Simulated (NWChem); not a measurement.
CH7AlO; SMILES of its parts CO.[AlH3]

```xyz
10

Al    -0.0739    -1.2883    -0.0598
H     -0.7107    -1.1303    -1.5268
H      1.3775    -1.9624     0.0289
H     -1.0994    -1.4309     1.1586
C     -0.3389     1.7178     0.0134
O      0.5630     0.6075     0.2351
H      0.1299     2.6402     0.3652
H     -1.2263     1.5026     0.6082
H     -0.6080     1.7915    -1.0441
H      1.4065     0.7568    -0.2236
```
Atoms are numbered in this order, from 1.

The geometry was optimised at B3LYP/6-31G* (spherical d).

### Question
Give the principal values of the shielding tensors (ppm) of Al1, C5, O6 from KT2/pcSseg-1, GIAO (NWChem), with their diamagnetic and paramagnetic parts as GIAO splits them.

### Answer
```json
[
 {"atom": "Al1", "σ11": "365.6", "σ22": "375.6", "σ33": "445.3", "isotropic": "395.5", "diamagnetic": "797.5", "paramagnetic": "-402.0"},
 {"atom": "C5", "σ11": "90.6", "σ22": "99.1", "σ33": "183.7", "isotropic": "124.5", "diamagnetic": "249.0", "paramagnetic": "-124.5"},
 {"atom": "O6", "σ11": "272.5", "σ22": "284.6", "σ33": "376.5", "isotropic": "311.2", "diamagnetic": "390.5", "paramagnetic": "-79.3"}
]
```
